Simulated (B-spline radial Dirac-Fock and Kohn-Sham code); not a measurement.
# Radiative decay of the L2 hole in Fr³⁺

System: Fr³⁺, configuration 1s2 2s2 2p6 3s2 3p6 3d10 4s2 4p6 4d10 4f14 5s2 5p6 5d10 6s2 6p4.

Input file task.json (cfg lists n, l and occupation; rrms is the nuclear radius in fm):

```json
{"items": [{
  "Z": 87,
  "q": 3,
  "cfg": [[1, 0, 2], [2, 0, 2], [2, 1, 6], [3, 0, 2], [3, 1, 6], [3, 2, 10], [4, 0, 2], [4, 1, 6], [4, 2, 10], [4, 3, 14], [5, 0, 2], [5, 1, 6], [5, 2, 10], [6, 0, 2], [6, 1, 4]],
  "A": 223,
  "rrms": 5.6951,
  "do": ["binding", "quiet", "decay"],
  "holes": ["K", "L1", "L2", "L3", "M1", "M2", "M3", "M4", "M5", "N1", "N2", "N3", "N4", "N5", "N6", "N7"]
}]}
```

Run with: `python xray_run.py task.json out`

Level of theory: independent-particle radiative and Coulomb Auger rates from relativistic LDA hole-state orbitals, with Dirac-Fock energies; a radial B-spline solver.

```csv
line,multipole,energy (eV),width (meV),share (%)
Lη (L2-M1),E1,13246.1,66.4,2.08
L2-M3,E2,14237.1,3.07,0.0961
Lβ1 (L2-M4),E1,14768.8,2480,77.6
Lγ5 (L2-N1),E1,16744.1,17.7,0.555
L2-N3,E2,17059.5,0.890,0.0279
Lγ1 (L2-N4),E1,17297.5,530,16.6
L2-N6,E2,17642.2,2.81,0.0880
L2-O1,E1,17664.2,4.29,0.134
Lγ6 (L2-O4),E1,17840.3,90.1,2.82
L2-P1,E1,17876.5,0.848,0.0266
```

The listed lines hold 100.0 % of the radiative rate. The radiative width is 3.19 eV in the length form and 3.27 eV in the velocity form; the two differ because the transition energies are not eigenvalue differences of the potential that gave the orbitals.

Values without a named source are computed, but for edge energies of neutral atoms, which are taken from tables.
